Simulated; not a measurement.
Reaction (substitution at a C–Zn bond): `[CH3][Zn][CH2]F` + `FB(S)Cl` → `CSB(F)Cl` + `F[CH2][ZnH]`

Calculated with an electronic-structure code (gas phase, PBE0-D4/def2-TZVP geometries, no zero-point term in ΔE). CBS: MP2 limit from def2 TZ/QZ plus the TZ coupled-cluster correction, frozen cores. Functionals use def2-TZVPP. B3LYP here is the variant with VWN-RPA as its local correlation; programs differ in this. Scalar relativity is left out up to krypton. Each species was taken in one conformer, which may not be the lowest.

`[CH3][Zn][CH2]F`:

Cartesian coordinates in Å:
```
C 0.186 -0.637 -1.854
Zn -0.029 -0.054 -0.018
C -0.228 0.567 1.843
F 0.485 1.765 2.011
H 0.798 0.071 -2.418
H -0.781 -0.720 -2.355
H 0.674 -1.614 -1.901
H 0.163 -0.148 2.575
H -1.269 0.769 2.116
```

`FB(S)Cl`:

Z-matrix (Å, degrees):
```
B
F 1 1.319
Cl 1 1.749 2 118.8
S 1 1.794 2 121.9 3 -180.0
H 4 1.344 1 95.1 2 -0.0
```

`CSB(F)Cl`:

Cartesian coordinates in Å:
```
C 0.206 -1.271 0.120
S 1.130 0.279 -0.045
B -0.191 1.472 -0.140
F -1.463 1.115 -0.085
Cl 0.197 3.172 -0.312
H 0.946 -2.067 0.189
H -0.401 -1.263 1.023
H -0.424 -1.438 -0.751
```

`F[CH2][ZnH]`:

```xyz
6

F     1.131   -0.608   -1.134
C     0.087    0.203   -0.663
Zn   -0.285   -0.253    1.219
H    -0.775    0.040   -1.318
H     0.399    1.245   -0.794
H    -0.557   -0.628    2.689
```

```tsv
level	ΔE (kcal/mol)
PBE-D4	8.1
PBE0-D4	7.9
B3LYP-D4	7.7
B2PLYP	9.1
r2SCAN	8.5
B3LYP	8.8
SCS-MP2/def2-TZVPP	9.1
MP2/CBS(def2)	10.1
```

(1) What does CCSD(T)/CBS give? (An estimate is asked.)

Largest T1 diagnostic among the species: 0.014.

## Answers

(1) The calculation gave: +9.2 kcal/mol. The listed levels differ from it by -1.1, -1.3, -1.5, -0.1, -0.7, -0.4, -0.1, 0.9 kcal/mol.

The D4 term adds −1.0 kcal/mol with B3LYP and −0.5 kcal/mol with PBE0; it sums over pairs of atoms, weighted by their polarisabilities, and B3LYP, whose exchange is more repulsive, gets the larger term. In def2-TZVPP, CCSD(T) changes the Hartree–Fock value by +2.7 kcal/mol (the triples alone add +0.1 kcal/mol) and MP2 changes it by +3.7 kcal/mol.

CCSD(T)/CBS has its own doubt, a few kJ/mol, so smaller differences from it don't rank the levels.

Wall-clock times of runs on species here (5 to 9 atoms): PBE-D4/def2-TZVPP single point (4 runs), 1.5 to 3.9 s each on 2 to 4 threads; PBE0-D4/def2-TZVPP single point (4 runs), 1.7 to 5.5 s each on 2 to 4 threads; B3LYP-D4/def2-TZVPP single point (4 runs), 2.3 to 8.5 s each on 2 to 4 threads; PBE0-D4/def2-TZVP relaxation (4 runs), 12 to 90 s each on 2 to 4 threads; PBE0-D4/def2-TZVP vibrational analysis (3 runs), 40 s to 3.5 min each on 2 threads; CCSD(T)/def2-TZVPP single point (2 runs), 19 s to 2.2 min each on 2 threads. They ran on Intel Xeon 6975P-C or Intel Xeon Platinum 8175M (where recorded). Some hosts were shared, so the times are rough. The program was a development build.
